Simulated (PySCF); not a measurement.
Consider `OC(C(F)(F)F)C(F)(F)F` (C3H2F6O). Optimised structure (Å), atoms numbered from 1:
```
O    -1.2388    0.2542    1.0167
C    -0.4582   -0.0211   -0.0914
C     0.2160    1.2878   -0.4991
F    -0.7043    2.1560   -0.9061
F     0.8862    1.8344    0.5035
F     1.0617    1.0773   -1.5083
C     0.5360   -1.1471    0.2080
F     1.1231   -1.5903   -0.8978
F    -0.1486   -2.1686    0.7473
F     1.4734   -0.7901    1.0730
H    -1.7016   -0.5510    1.2740
H    -1.0387   -0.3524   -0.9748
```

Computed at PBE0-D3(BJ)/ma-def2-SVP // PBE0-D3(BJ)/def2-SVP with PySCF (density fitting, grid level 2). Zero-point and thermal terms (298.15 K, 1 bar) come from unscaled GFN2-xTB harmonic frequencies, with soft modes damped to free rotors in the entropy. These were taken at the GFN2-xTB minima.

(1) What are the vertical and the adiabatic ionisation energy for forming the radical cation?

(2) Where does the unpaired spin of the relaxed radical cation sit?

(3) What oxidation potential follows in acetonitrile (IEF-PCM), given that Fc+/Fc comes at 4.48 V absolute with this functional and basis?

(4) How far is −ε(HOMO) from the vertical value by ΔSCF?

Answers

(1) 12.20 eV vertical and 11.50 eV adiabatic, the latter with zero-point energy.

(2) O1 (hydroxyl oxygen) 0.41, C2 (methine carbon) 0.12, C3 (carbon) 0.10, C7 (carbon) 0.10 (intrinsic atomic orbital populations).

(3) In the gas phase ΔG of oxidation is 11.478 eV, and solvation is -27.9 kJ/mol for the parent and -272.1 kJ/mol for the product, so the absolute potential is 8.95 V, or 4.47 V against Fc+/Fc. Fc+/Fc in acetonitrile, 4.48 V, is PBE0-D3(BJ)/ma-def2-SVP on PBE0-D3(BJ)/def2-SVP structures with GFN2-xTB thermal terms. Benchmark calculations put it near 5.0 V in acetonitrile and DMSO, so it is about 0.5 V low, and the value against it can read up to that much too high. The solvent is electrostatics only, on gas-phase structures; the absolute scale refers to an electron at rest in vacuum.

(4) −ε(HOMO) = 9.68 eV, which is 2.52 eV below the ΔSCF value.

Note: ma-def2-SVP is a small basis, whose errors can reach tens of kJ/mol.

Timing: the PySCF run behind this (12 atoms in its input) took 9.5 min of wall time on one thread of Arm Neoverse N1, with a peak memory of 0.71 GiB. The host was shared with other jobs, which can slow a run.
